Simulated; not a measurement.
CH₅BClFSSi, SMILES `BCS[SiH](F)Cl` from Hartree–Fock to CCSD(T)

```
atom   x (Å)   y (Å)   z (Å)
  B1  -0.518   0.607   1.233
  C2   0.128   1.519   0.160
  S3   1.292   0.077   0.287
 Si4   0.281  -1.453  -0.816
  F5   1.440  -2.245  -1.560
 Cl6  -0.966  -0.681  -2.220
  H7  -0.309   0.779   2.395
  H8  -1.357  -0.178   0.876
  H9  -0.265   1.604  -0.848
 H10   0.706   2.389   0.461
 H11  -0.432  -2.418   0.031
```

Total charge 0; spin multiplicity 1. The geometry is a stationary point of PBE0-D4/def2-TZVP. It is one conformer, not always the lowest. Frozen core, restricted reference, the Gaussian-basis code of the program. CBS rows extrapolate triple and quadruple zeta; past MP2 they add the triple-zeta difference.

```
     basis      HF (Eh)  MP2 corr.  CCSD corr.       (T)  CCSD(T) total
  def2-SVP            ?   -0.77683           ?  -0.02285              ?
def2-TZVPP  -1311.09688   -1.01861    -1.07391  -0.04510    -1312.21589
def2-QZVPP  -1311.13788          ?           –         –              –
 CBS(def2)  -1311.14353   -1.17100           ?     as TZ              ?
```

**Question.** Fill in the withheld values. (Estimate.)

**Answer.** The calculation gave: def2-SVP HF (Eh): -1310.48657; def2-SVP CCSD corr.: -0.83533; def2-SVP CCSD(T) total: -1311.34475; def2-QZVPP MP2 corr.: -1.10615; CBS(def2) CCSD corr.: -1.22630; CBS(def2) CCSD(T) total: -1312.41493.

Wall-clock times of runs on this molecule (11 atoms): PBE0-D4/def2-SVP single point, 1.8 s; PBE0-D4/def2-TZVPP single point, 6 s; PBE0-D4/def2-QZVPP single point, 17 s; MP2/def2-QZVPP single point, 35 s; PBE0-D4/def2-TZVP vibrational analysis, 4.2 min; CCSD(T)/def2-TZVPP single point, 6.4 min. They ran on 4 threads of Arm Neoverse V1. The hosts were shared, and the program was a development build.
